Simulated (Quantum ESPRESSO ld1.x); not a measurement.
The run below uses ld1.x (Quantum ESPRESSO 7.5).

```
 &input
    atom='Bk',
    iswitch=1,
    rel=1,
    dft='PW91',
    config='[Rn] 5f9 7s1 6d0 7p0',
    verbosity='high',
    prefix='ld1',
    max_out_wfc=37,
    file_charge='ld1.rho',
 /
```

Command: `OMP_NUM_THREADS=1 ld1.x < ld1.in > ld1.out`

It prints:

```
     Program LD1 v.7.5 starts

     --------------------------- All-electron run ----------------------------

     scalar relativistic calculation

     atomic number is 97.00
     dft =PW91   lsd =0 sic =0 latt =0  beta=0.20 tr2=1.0E-14
     Exchange-correlation= PW91
                           (   1   4   2   2   0   0   0)
     mesh =2149 r(mesh) = 100.41273 a.u. xmin = -8.00 dx = 0.00800
     1 Ry =  13.60569312 eV, c = 137.03599908

     n l     nl                  e(Ry)          e(Ha)          e(eV)
     1 0     1S 1( 2.00)   -9730.316998294   -4865.158499147-132387.7070682
     2 0     2S 1( 2.00)   -1857.441117057    -928.720558528 -25271.7738327
     2 1     2P 1( 6.00)   -1510.228535362    -755.114267681 -20547.7059977
     3 0     3S 1( 2.00)    -477.141854015    -238.570927008  -6491.8456419
     3 1     3P 1( 6.00)    -382.064236458    -191.032118229  -5198.2487545
     4 0     4S 1( 2.00)    -125.583958048     -62.791979024  -1708.6567944
     4 1     4P 1( 6.00)     -94.631714197     -47.315857098  -1287.5300631
     3 2     3D 1(10.00)    -306.824203717    -153.412101858  -4174.5559585
     5 0     5S 1( 2.00)     -28.835323902     -14.417661951   -392.3245681
     5 1     5P 1( 6.00)     -19.029797419      -9.514898710   -258.9135839
     4 2     4D 1(10.00)     -66.001906314     -33.000953157   -898.0016828
     6 0     6S 1( 2.00)      -4.490582837      -2.245291418    -61.0974920
     5 2     5D 1(10.00)      -9.403244025      -4.701622012   -127.9376526
     4 3     4F 1(14.00)     -36.499774980     -18.249887490   -496.6047374
     6 1     6P 1( 6.00)      -2.231279022      -1.115639511    -30.3580976
     5 3     5F 1( 9.00)      -0.745706945      -0.372853472    -10.1458599
     7 0     7S 1( 1.00)      -0.681646311      -0.340823156     -9.2742705
     6 2     6D 1( 0.00)      -0.484568349      -0.242284175     -6.5928883
     7 1     7P 1( 0.00)      -0.377665738      -0.188832869     -5.1384041

     final scf error:  9.3E-15 reached in  43 iterations

     Etot =  -64159.319361 Ry,  -32079.659680 Ha, -872932.010203 eV

     Ekin =   77499.990332 Ry,   38749.995166 Ha, 1054441.085496 eV
     Encl = -164258.251456 Ry,  -82129.125728 Ha,-2234847.362223 eV
     Eh   =   23643.905447 Ry,   11821.952724 Ha,  321691.721743 eV
     Exc  =   -1044.963685 Ry,    -522.481842 Ha,  -14217.455219 eV

     normalization and overlap integrals

     s(1S/1S) =  1.000000  <r> =   0.0126  <r2> =    0.0002  r(max) =   0.0073
     s(1S/2S) = -0.062137
     s(1S/3S) = -0.027031
     s(1S/4S) = -0.013830
     s(1S/5S) = -0.007114
     s(1S/6S) = -0.003163
     s(1S/7S) = -0.001031
     s(2S/2S) =  1.000000  <r> =   0.0527  <r2> =    0.0033  r(max) =   0.0442
     s(2S/3S) = -0.018009
     s(2S/4S) = -0.008752
     s(2S/5S) = -0.004446
     s(2S/6S) = -0.001971
     s(2S/7S) = -0.000642
     s(2P/2P) =  1.000000  <r> =   0.0500  <r2> =    0.0031  r(max) =   0.0386
     s(2P/3P) = -0.013304
     s(2P/4P) = -0.006182
     s(2P/5P) = -0.003013
     s(2P/6P) = -0.001154
     s(2P/7P) = -0.000331
     s(3S/3S) =  1.000000  <r> =   0.1363  <r2> =    0.0213  r(max) =   0.1261
     s(3S/4S) = -0.006544
     s(3S/5S) = -0.003187
     s(3S/6S) = -0.001400
     s(3S/7S) = -0.000455
     s(3P/3P) =  1.000000  <r> =   0.1419  <r2> =    0.0234  r(max) =   0.1302
     s(3P/4P) = -0.005301
     s(3P/5P) = -0.002476
     s(3P/6P) = -0.000941
     s(3P/7P) = -0.000270
     s(4S/4S) =  1.000000  <r> =   0.2935  <r2> =    0.0972  r(max) =   0.2806
     s(4S/5S) = -0.002361
     s(4S/6S) = -0.001008
     s(4S/7S) = -0.000327
     s(4P/4P) =  1.000000  <r> =   0.3188  <r2> =    0.1153  r(max) =   0.3016
     s(4P/5P) = -0.001883
     s(4P/6P) = -0.000697
     s(4P/7P) = -0.000199
     s(3D/3D) =  1.000000  <r> =   0.1295  <r2> =    0.0196  r(max) =   0.1066
     s(3D/4D) = -0.003894
     s(3D/5D) = -0.001622
     s(3D/6D) = -0.000357
     s(5S/5S) =  1.000000  <r> =   0.6006  <r2> =    0.4030  r(max) =   0.5719
     s(5S/6S) = -0.000687
     s(5S/7S) = -0.000220
     s(5P/5P) =  1.000000  <r> =   0.6796  <r2> =    0.5183  r(max) =   0.6397
     s(5P/6P) = -0.000467
     s(5P/7P) = -0.000132
     s(4D/4D) =  1.000000  <r> =   0.3298  <r2> =    0.1250  r(max) =   0.3040
     s(4D/5D) = -0.001385
     s(4D/6D) = -0.000299
     s(6S/6S) =  1.000000  <r> =   1.3278  <r2> =    1.9718  r(max) =   1.2132
     s(6S/7S) = -0.000121
     s(5D/5D) =  1.000000  <r> =   0.7893  <r2> =    0.7075  r(max) =   0.7155
     s(5D/6D) = -0.000195
     s(4F/4F) =  1.000000  <r> =   0.3214  <r2> =    0.1203  r(max) =   0.2611
     s(4F/5F) = -0.000702
     s(6P/6P) =  1.000000  <r> =   1.6816  <r2> =    3.1923  r(max) =   1.4700
     s(6P/7P) = -0.000064
     s(5F/5F) =  1.000000  <r> =   1.2370  <r2> =    1.9239  r(max) =   0.8952
     s(7S/7S) =  1.000000  <r> =   3.6202  <r2> =   14.7452  r(max) =   3.1433
     s(6D/6D) =  1.000000  <r> =   3.0391  <r2> =   10.9883  r(max) =   2.2825
     s(7P/7P) =  1.000000  <r> =   5.0845  <r2> =   28.9815  r(max) =   4.3986

     ------------------------ End of All-electron run ------------------------
```

Run on one thread of a shared host, so times are rough (Intel(R) Xeon(R) Processor @ 2.60GHz): 1 s of CPU time, 1 s wall, 43 iterations on 2149 mesh points.
